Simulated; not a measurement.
The numbers below are computed, except where a source is named.
Ac34+, 55 electrons, occupied as [Kr] 4d10 4f9. Level of theory: Dirac Kohn-Sham, LB94 model potential, spin-unpolarised, spherical densities, finite nucleus; open shells fill j = l - 1/2 first; Fermi nuclear charge, rms radius 5.6697 fm (a radial shooting solver on a logarithmic mesh with Libxc functionals).

Normalised radial functions P(r) = r R(r) (large component), r in bohr:

r,4f7/2
0.0006368,0.0000
0.00092,0.0000
0.001319,0.0000
0.001905,0.0000
0.002731,0.0000
0.003946,0.0000
0.005656,0.0000
0.008106,0.0001
0.01171,0.0005
0.01679,0.0020
0.02426,0.0075
0.03477,0.0251
0.05023,0.0795
0.072,0.2198
0.104,0.5343
0.1491,1.0499
0.2154,1.6152
0.3088,1.7879
0.4461,1.3196
0.6395,0.5677
0.9239,0.1043

4f7/2: eigenvalue -1388.4 eV, 0 radial nodes, <r> = 0.343 bohr, 90 % of the charge inside 0.521 bohr.

Cost: the run behind this needed 0.13 s on one thread (processor not recorded).
